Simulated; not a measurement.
Problem. The mean radii <r> (bohr) of the occupied orbitals of an atom or ion are listed with their occupations. Method: Dirac Kohn-Sham, PBEsol, spin-unpolarised, spherical densities, finite nucleus; Fermi nuclear charge, rms radius of each element as measured or else 0.836 A^(1/3) + 0.57 fm; computed with a radial shooting solver on a logarithmic mesh with Libxc functionals.

orbital  occ.      <r>
1s1/2       2  0.01070
2s1/2       2  0.04395
2p1/2       2  0.03455
2p3/2       4  0.04706
3s1/2       2   0.1157
3p1/2       2   0.1074
3p3/2       4   0.1297
3d3/2       4   0.1108
3d5/2       6   0.1171
4s1/2       2   0.2488
4p1/2       2   0.2446
4p3/2       4   0.2860
4d3/2       4   0.2781
4d5/2       6   0.2894
4f5/2       6   0.2696
4f7/2       8   0.2749
5s1/2       2   0.4972
5p1/2       2   0.5078
5p3/2       4   0.5920
5d3/2       4   0.6345
5d5/2       6   0.6614
6s1/2       2    1.056
6p1/2       2    1.147
6p3/2       4    1.401
5f5/2       6   0.8219
5f7/2       8   0.8443
7s1/2       2    2.711
6d3/2       4    1.991

Name the element and its charge. Open shells, if any, fill j = l - 1/2 first.

Solution. Z = 107, bohrium, charge +1: Bh+ in [Rn] 5f14 6d4 7s2. The 1s radius gives Z: for a bare nucleus <r> = (2 gamma + 1)/(2Z) with gamma = sqrt(1 - (Z/c)^2), 0.01051 bohr for Z = 107, and screening makes it slightly larger (0.01070 here). The occupations add up to 106, and the charge is Z minus that.

Cost: the calculation behind this took 0.21 s of wall time on one thread (processor not recorded).
